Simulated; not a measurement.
C3H10AlN, SMILES `CC[N](C)[AlH2]`, relaxed with RKS PBE0-D4/def2-TZVP in the Gaussian-basis code of the program from a PBE-D4/def2-SVP geometry. The force threshold is 0.005 eV/Å; the program also tests the step.

Total charge 0; spin multiplicity 1.

Start:

```xyz
15

C     0.636    0.493   -1.794
C    -0.524    0.335   -0.819
N    -0.150   -0.143    0.506
C    -1.317   -0.327    1.357
Al    1.498   -0.489    1.162
H     0.265    0.852   -2.775
H     1.162   -0.469   -1.963
H     1.385    1.224   -1.428
H    -1.280   -0.363   -1.260
H    -1.061    1.313   -0.724
H    -1.023   -0.698    2.359
H    -1.882    0.626    1.500
H    -2.034   -1.063    0.919
H     1.512   -1.003    2.676
H     2.814   -0.288    0.285
```

```csv
step,energy (eV),largest force (eV/Å),largest move (Å)
1,-11354.5303,0.511,0.000
2,-11354.5831,0.230,0.030
3,-11354.5892,0.059,0.015
4,-11354.5894,0.010,0.006
5,-11354.5895,0.012,0.012
6,-11354.5895,0.031,0.027
7 (rejected),-11354.5895,0.022,0.026
8 (rejected),-11354.5888,0.097,0.013
9,-11354.5896,0.001,0.004
```

End:

```xyz
15

C     0.633    0.507   -1.769
C    -0.526    0.313   -0.818
N    -0.146   -0.146    0.499
C    -1.306   -0.310    1.348
Al    1.475   -0.505    1.139
H     0.266    0.853   -2.738
H     1.181   -0.424   -1.931
H     1.341    1.250   -1.394
H    -1.240   -0.401   -1.259
H    -1.080    1.261   -0.725
H    -1.014   -0.657    2.342
H    -1.852    0.637    1.470
H    -2.011   -1.041    0.929
H     1.498   -0.992    2.647
H     2.780   -0.346    0.260
```

It took 28 s on 4 threads of a server CPU on a shared host, with 0.64 GiB of host memory at the peak.
